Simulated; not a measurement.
Results of a calculation; reference values are marked as such.
Cl2+, configuration [Ne] 3s2 3p3. Level of theory: scalar-relativistic Kohn-Sham, PBEsol, spin-polarised, spherical densities, finite nucleus; open shells are filled with parallel spins first; Fermi nuclear charge, rms radius 3.3654 fm (a radial shooting solver on a logarithmic mesh with Libxc functionals).

Unscreened Slater integrals over Kohn-Sham orbitals (cm^-1). They are taken over the spin-up orbitals.

integral    value
F0(3p,3p)  124760
F2(3p,3p)   63498
F0(3p,3s)  130650
G1(3p,3s)   87266
F0(3p,2p)  169150
F2(3p,2p)   30153
G0(3p,2p)   12195
G2(3p,2p)   12239
F0(3p,2s)  166950
G1(3p,2s)  9359.1
F0(3s,3s)  137510
F0(3s,2p)  182310
G1(3s,2p)   14133
F0(3s,2s)  180500
G0(3s,2s)   11309
F0(2p,2p)  494960
F2(2p,2p)  229580
F0(2p,2s)  466330
G1(2p,2s)  275300
F0(2s,2s)  447440

Derived for the open shells (J is the average intra-shell exchange parameter used in DFT+U). 3p: J = F2/5 = 12700 cm^-1.

Cost: the calculation behind this took 0.18 s of wall time on one thread (processor not recorded).
